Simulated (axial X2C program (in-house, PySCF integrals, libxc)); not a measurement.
**What spin–orbit coupling does to TiAt⁺**

Computed with an in-house relativistic program for diatomic molecules. Spin-free means the one-electron spin-free X2C Hamiltonian; two-component (2c) means X2C with spin–orbit coupling and atomic mean-field two-electron Coulomb and Gaunt terms, so the difference of the two also holds small scalar two-electron terms. Basis: At dyall-cv3z [12s14p10d5f1g], Ti dyall-cv3z [10s10p6d4f2g] (cores contracted in-house); Gaussian nuclei, density fitting, unrestricted open shells. Masses: At 209.987 u, Ti 47.948 u.

Spin-free state: M_S = 1, Λ = 2 (beyond evenly filled blocks: σα, δ+α); fragments At + Ti+.

| level | Re (Å) | ωe (cm⁻¹) | De (eV) | μ (D) |
| --- | --- | --- | --- | --- |
| PBE0 | 2.567 | 281.3 | 2.981 | 10.52 |
| B3LYP | 2.585 | 274.5 | 2.976 | 10.36 |

Dipoles are positive if Ti is the positive end and refer to the centre of mass.

Two-component determinant lowest at the distance of the search:

Ω = 1 (⟨Sz⟩ = -1.02, ⟨Lz⟩ = 2.02 at PBE0); fragments At + Ti+.

| level | Re (Å) | ωe (cm⁻¹) | μ (D) |
| --- | --- | --- | --- |
| PBE0 | 2.594 | 261.9 | 10.03 |
| B3LYP | 2.617 | 252.8 | 9.83 |

From the two tables, how do the constants change at the PBE0 level (2c against spin-free)?

At the PBE0 level Re goes up by 0.027 Å and ωe drops by 19.4 cm⁻¹.

The state is one determinant whose occupation by symmetry is held fixed; it was picked as the lowest of a PBE0 search that is not exhaustive. De is counted from the lowest determinant-based energies of the atoms at the same level, without counterpoise correction. De is not given where an atomic determinant may have missed its ground term or J level, or where the truncated virtual space spoils (T). Density functionals use the spin component along the axis (collinear). PBE0 can misorder states that lie within some tenths of an eV, so this need not be the ground state of the molecule. The nearest other spin-free determinant of the search, M_S = 1, Λ = 3, lies 0.23 eV up at the distance of the search. Without a current term, density functionals place determinants with orbital angular momentum somewhat too high. With several unpaired electrons one determinant need not be a pure state.

Time and hardware: 4 timed runs behind this (inputs of 2 atoms) needed 6.2 to 13 s of wall time each, on one thread (processor not recorded).
